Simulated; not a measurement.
From F to Br: the HOMO–LUMO gap

All atoms of one element are swapped for its congeners: CHF2I (difluoroiodomethane) `FC(F)I`; CHCl2I (dichloroiodomethane) `ClC(Cl)I`; CHBr2I (dibromoiodomethane) `BrC(Br)I`. All are singlets with charge 0.

Shapes, held fixed at every level: PBE0-D4/def2-TZVP. Programs: an electronic-structure code. Values in eV.

```tsv
level	CHF2I	CHBr2I
PBE-D4/def2-TZVPP	4.46	3.38
B3LYP-D4/def2-TZVPP	6.04	4.95
BHLYP-D4/def2-TZVPP	8.53	7.40
PBE0-D4/def2-TZVPP	6.56	5.43
r2SCAN0-D4/def2-TZVPP	6.86	5.65
wB97M-V/def2-TZVPP	10.76	9.61
```

(1) Estimate the column for CHCl2I from its neighbours.

Results:

(1) The mean of the neighbours at wB97M-V/def2-TZVPP is 10.18 eV, against 10.01 from the run: the member lies nearer Br. All rows: PBE-D4/def2-TZVPP 3.73; B3LYP-D4/def2-TZVPP 5.32; BHLYP-D4/def2-TZVPP 7.80; PBE0-D4/def2-TZVPP 5.81; r2SCAN0-D4/def2-TZVPP 6.05; wB97M-V/def2-TZVPP 10.01 eV. At wB97M-V/def2-TZVPP the HOMO–LUMO gap falls at every step, from 10.76 to 9.61 eV. Every level shows the same order. For atoms past krypton def2 sets carry core potentials with scalar relativity. Relativity is left out for Br unless named. Orbital gaps aren't excitation energies, and the LUMO depends on the basis.

Timing: 18 timed runs behind this (inputs of 5 atoms) needed 1.4 to 10 s of wall time each (median 2.8 s), on 2 to 4 threads of Arm Neoverse V2 (where recorded). Some hosts were shared with other jobs. The program was a development build.
